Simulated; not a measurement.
Reactions of C$_{7}$H$_{14}$O, SMILES `CCCCC(=O)CC`.

Program: an electronic-structure code. Geometries: PBE0-D4/def2-TZVP. ΔE: electronic, gas phase. CBS: MP2 limit from def2 TZ/QZ plus the TZ coupled-cluster correction, frozen cores. This one scheme is used for every species. Functionals use def2-TZVPP. Scalar relativity is left out up to krypton. Each species was taken in one conformer, which may not be the lowest.

```csv
reaction,CCSD(T)/CBS(def2) (eV)
`CCCCC(=O)CC` + `O[SiH](F)S[SiH2]Cl` → `CO[SiH](F)S[SiH2]Cl` + `CCCCC(C)=O`,?
`CCCCC(=O)CC` + H₂ → `CCCC(=O)CC` + CH₄,-0.72
`CCCCC(=O)CC` + `C[O][Zn][OH]` → `C[O][Zn][O]C` + `CCCCC(C)=O`,0.64
`CCCCC(=O)CC` → `CCCC(=O)CCC`,-0.05
`CCCCC(=O)CC` + `COC=N` → `C/N=C/OC` + `CCCC(=O)CC`,0.25
`CCCCC(=O)CC` + H₂ → `CCC(C)=O` + propane,-0.67
`CCCCC(=O)CC` + NH₃ → `CCCCC(N)=O` + ethane,-0.44
`CCCCC(=O)CC` → `C[C@H]1CC[C@H](O)CC1`,-0.37
`CCCCC(=O)CC` + H–F → `CCCCF` + `CCC=O`,?
`CCCCC(=O)CC` + H₂ → `CCCCC(C)=O` + CH₄,?
```

Q: Fill in the missing values. (Best estimate.)

A: The calculation gave: `CCCCC(=O)CC` + `O[SiH](F)S[SiH2]Cl` → `CO[SiH](F)S[SiH2]Cl` + `CCCCC(C)=O`: +0.52 eV; `CCCCC(=O)CC` + H–F → `CCCCF` + `CCC=O`: +0.72 eV; `CCCCC(=O)CC` + H₂ → `CCCCC(C)=O` + CH₄: -0.77 eV.

Largest T1 diagnostic: 0.017, for `C[O][Zn][OH]`.

Wall times of runs on species here: PBE0-D4/def2-TZVP vibrational analysis (13 runs), 0.15 s to 3.5 min each. They ran on 2 to 4 threads of various AMD EPYC, Arm Neoverse and Intel Xeon processors (where recorded). Some shared hosts; development build.
